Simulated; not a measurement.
Method: scalar-relativistic Kohn-Sham, LDA (Slater exchange, Perdew-Wang correlation), spin-polarised, spherical densities, finite nucleus; open shells are filled with parallel spins first (spin-orbit coupling, left out, can overturn this in heavy ions); Fermi nuclear charge, rms radius of each element as measured or else 0.836 A^(1/3) + 0.57 fm; computed with a radial shooting solver on a logarithmic mesh with Libxc functionals. Response by self-consistent Sternheimer equations with the Hartree and adiabatic LDA kernel, the relativistic mass of each level held fixed and spin-orbit coupling left out. For heavy and open-shell atoms this level of theory can miss by tens of per cent. Rank Cf+, Cs3+, Fm, Hs+, Yb2+, Rb (NIST ground configurations) by static dipole polarisability, largest first.

Answer. Rb 280.2, Fm 109.3, Cf+ 49.11, Hs+ 27.98, Cs3+ 8.831, Yb2+ 7.766 bohr^3.

Timing: 6 timed runs behind this took 1.9 to 4.6 s of wall time each (median 3.6 s), on one thread (processor not recorded).
